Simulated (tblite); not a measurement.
Parent: `[CH3:1]/[CH:2]=[CH:3]/[Si@H:4]1[CH2:5][CH2:6][SiH2:7][NH:8]1` with C2–C3–Si4–C5 -95°, C3–Si4–C5–C6 148°, Si4–C5–C6–Si7 -37°, C5–C6–Si7–N8 27°, C6–Si7–N8–Si4 -6°, C5H13NSi2.

The geometries are computed with GFN2-xTB (gas phase). One conformer each, not checked by frequencies here.

| coordinate of the parent | value |
| --- | --- |
| C1–C2 | 1.493 Å |
| C2=C3 | 1.326 Å |
| C3–Si4 | 1.877 Å |
| Si4–C5 | 1.904 Å |
| C5–C6 | 1.532 Å |
| C6–Si7 | 1.900 Å |
| Si7–N8 | 1.730 Å |
| Si4–N8 | 1.737 Å |
| C1–C2–C3 | 125.3° |
| C2–C3–Si4 | 125.0° |
| C3–Si4–C5 | 114.9° |
| C3–Si4–N8 | 112.0° |
| C5–Si4–N8 | 96.3° |
| Si4–C5–C6 | 108.2° |
| C5–C6–Si7 | 109.0° |
| C6–Si7–N8 | 96.7° |
| Si4–N8–Si7 | 117.9° |

Problem. How does the shared frame change in `[CH3:1][CH2:2]/[CH:3]=[CH:4]/[Si@H:5]1[CH2:6][CH2:7][SiH2:8][NH:9]1` with C1–C2–C3–C4 -123°, C3–C4–Si5–C6 117°, C4–Si5–C6–C7 147°, Si5–C6–C7–Si8 -37°, C6–C7–Si8–N9 27°, C7–Si8–N9–Si5 -6°, C6H15NSi2? Atoms pair as C1 = C2, C2 = C3, C3 = C4, Si4 = Si5, C5 = C6, C6 = C7, Si7 = Si8, N8 = N9 (parent first).

Solution. 
```json
{"parent": "C1–C2", "relative": "C2–C3", "value in the relative": "1.496 Å", "change": "+0.003"}
{"parent": "C2=C3", "relative": "C3=C4", "value in the relative": "1.325 Å", "change": "-0.001"}
{"parent": "C3–Si4", "relative": "C4–Si5", "value in the relative": "1.875 Å", "change": "-0.002"}
{"parent": "Si4–C5", "relative": "Si5–C6", "value in the relative": "1.903 Å", "change": "-0.001"}
{"parent": "C5–C6", "relative": "C6–C7", "value in the relative": "1.531 Å", "change": "-0.001"}
{"parent": "C6–Si7", "relative": "C7–Si8", "value in the relative": "1.899 Å", "change": "-0.001"}
{"parent": "Si7–N8", "relative": "Si8–N9", "value in the relative": "1.730 Å", "change": "0.000"}
{"parent": "Si4–N8", "relative": "Si5–N9", "value in the relative": "1.739 Å", "change": "+0.002"}
{"parent": "C1–C2–C3", "relative": "C2–C3–C4", "value in the relative": "125.4°", "change": "+0.1"}
{"parent": "C2–C3–Si4", "relative": "C3–C4–Si5", "value in the relative": "124.3°", "change": "-0.7"}
{"parent": "C3–Si4–C5", "relative": "C4–Si5–C6", "value in the relative": "114.3°", "change": "-0.6"}
{"parent": "C3–Si4–N8", "relative": "C4–Si5–N9", "value in the relative": "110.9°", "change": "-1.1"}
{"parent": "C5–Si4–N8", "relative": "C6–Si5–N9", "value in the relative": "96.2°", "change": "-0.1"}
{"parent": "Si4–C5–C6", "relative": "Si5–C6–C7", "value in the relative": "108.1°", "change": "-0.1"}
{"parent": "C5–C6–Si7", "relative": "C6–C7–Si8", "value in the relative": "108.9°", "change": "-0.1"}
{"parent": "C6–Si7–N8", "relative": "C7–Si8–N9", "value in the relative": "96.6°", "change": "-0.1"}
{"parent": "Si4–N8–Si7", "relative": "Si5–N9–Si8", "value in the relative": "117.9°", "change": "0.0"}
```

No shared bond changes by more than 0.004 Å. Bonds of the relative outside the shared frame: C1–C2 1.528 Å. Point group C1 → C1.

Problem. How does the shared frame change in `[CH3:1]/[CH:2]=[CH:3]/[Si@@H:4]1[CH2:5][C@@H:6]([CH3:7])[SiH2:8][NH:9]1` with C2–C3–Si4–C5 90°, C3–Si4–C5–C6 -87°, Si4–C5–C6–C7 -165°, C5–C6–Si8–N9 30°, C6–Si8–N9–Si4 -10°, C6H15NSi2? Atoms pair as C1 = C1, C2 = C2, C3 = C3, Si4 = Si4, C5 = C5, C6 = C6, Si7 = Si8, N8 = N9 (parent first).

Solution. 
| parent | relative | value in the relative | change |
| --- | --- | --- | --- |
| C1–C2 | C1–C2 | 1.493 Å | 0.000 |
| C2=C3 | C2=C3 | 1.327 Å | +0.001 |
| C3–Si4 | C3–Si4 | 1.881 Å | +0.004 |
| Si4–C5 | Si4–C5 | 1.904 Å | 0.000 |
| C5–C6 | C5–C6 | 1.535 Å | +0.003 |
| C6–Si7 | C6–Si8 | 1.906 Å | +0.006 |
| Si7–N8 | Si8–N9 | 1.728 Å | -0.002 |
| Si4–N8 | Si4–N9 | 1.740 Å | +0.003 |
| C1–C2–C3 | C1–C2–C3 | 125.5° | +0.2 |
| C2–C3–Si4 | C2–C3–Si4 | 124.4° | -0.6 |
| C3–Si4–C5 | C3–Si4–C5 | 113.3° | -1.6 |
| C3–Si4–N8 | C3–Si4–N9 | 111.8° | -0.2 |
| C5–Si4–N8 | C5–Si4–N9 | 96.2° | -0.1 |
| Si4–C5–C6 | Si4–C5–C6 | 108.5° | +0.3 |
| C5–C6–Si7 | C5–C6–Si8 | 107.7° | -1.3 |
| C6–Si7–N8 | C6–Si8–N9 | 96.7° | 0.0 |
| Si4–N8–Si7 | Si4–N9–Si8 | 117.8° | -0.1 |

Of the parent's bonds, C6–Si7 changes most (+0.006 Å). Bonds of the relative outside the shared frame: C6–C7 1.524 Å. Point group C1 → C1.

Problem. How does the shared frame change in `[CH3:1][C:2]([CH3:3])=[CH:4][Si@@H:5]1[CH2:6][CH2:7][SiH2:8][NH:9]1` with C2–C4–Si5–C6 62°, C4–Si5–C6–C7 -150°, Si5–C6–C7–Si8 37°, C6–C7–Si8–N9 -27°, C7–Si8–N9–Si5 6°, C6H15NSi2? Atoms pair as C1 = C1, C2 = C2, C3 = C4, Si4 = Si5, C5 = C6, C6 = C7, Si7 = Si8, N8 = N9 (parent first).

Solution. 
```tsv
parent	relative	value in the relative	change
C1–C2	C1–C2	1.502 Å	+0.009
C2=C3	C2=C4	1.331 Å	+0.005
C3–Si4	C4–Si5	1.877 Å	0.000
Si4–C5	Si5–C6	1.904 Å	0.000
C5–C6	C6–C7	1.531 Å	-0.001
C6–Si7	C7–Si8	1.899 Å	-0.001
Si7–N8	Si8–N9	1.728 Å	-0.002
Si4–N8	Si5–N9	1.742 Å	+0.005
C1–C2–C3	C1–C2–C4	122.2°	-3.1
C2–C3–Si4	C2–C4–Si5	128.7°	+3.7
C3–Si4–C5	C4–Si5–C6	115.8°	+0.9
C3–Si4–N8	C4–Si5–N9	113.9°	+1.9
C5–Si4–N8	C6–Si5–N9	96.2°	-0.1
Si4–C5–C6	Si5–C6–C7	108.2°	0.0
C5–C6–Si7	C6–C7–Si8	109.1°	+0.1
C6–Si7–N8	C7–Si8–N9	96.6°	-0.1
Si4–N8–Si7	Si5–N9–Si8	117.9°	0.0
```

Of the parent's bonds, C1–C2 changes most (+0.009 Å). Bonds of the relative outside the shared frame: C2–C3 1.497 Å. Point group C1 → C1.

Problem. How does the shared frame change in `[SiH3:1]/[CH:2]=[CH:3]/[Si@H:4]1[CH2:5][CH2:6][SiH2:7][NH:8]1` with C2–C3–Si4–C5 -76°, C3–Si4–C5–C6 145°, Si4–C5–C6–Si7 -37°, C5–C6–Si7–N8 29°, C6–Si7–N8–Si4 -9°, C4H13NSi3? Atoms pair as C2 = C2, C3 = C3, Si4 = Si4, C5 = C5, C6 = C6, Si7 = Si7, N8 = N8 (parent first).

Solution. 
| parent | relative | value in the relative | change |
| --- | --- | --- | --- |
| C2=C3 | C2=C3 | 1.332 Å | +0.006 |
| C3–Si4 | C3–Si4 | 1.883 Å | +0.006 |
| Si4–C5 | Si4–C5 | 1.905 Å | +0.001 |
| C5–C6 | C5–C6 | 1.532 Å | 0.000 |
| C6–Si7 | C6–Si7 | 1.900 Å | 0.000 |
| Si7–N8 | Si7–N8 | 1.731 Å | +0.001 |
| Si4–N8 | Si4–N8 | 1.737 Å | 0.000 |
| C2–C3–Si4 | C2–C3–Si4 | 124.1° | -0.9 |
| C3–Si4–C5 | C3–Si4–C5 | 113.1° | -1.8 |
| C3–Si4–N8 | C3–Si4–N8 | 111.3° | -0.7 |
| C5–Si4–N8 | C5–Si4–N8 | 96.4° | +0.1 |
| Si4–C5–C6 | Si4–C5–C6 | 108.5° | +0.3 |
| C5–C6–Si7 | C5–C6–Si7 | 108.8° | -0.2 |
| C6–Si7–N8 | C6–Si7–N8 | 96.5° | -0.2 |
| Si4–N8–Si7 | Si4–N8–Si7 | 118.0° | +0.1 |

Of the parent's bonds, C2–C3 and C3–Si4 change most and about equally (+0.006 Å). Bonds of the relative outside the shared frame: Si1–C2 1.879 Å. Point group C1 → C1.

Timing: 5 timed runs behind this (GFN2-xTB geometry optimisation; inputs of 21 to 24 atoms) took 0.77 to 2.5 s of wall time each (median 1.4 s), on one thread of various Arm Neoverse processors. The hosts were shared with other jobs.
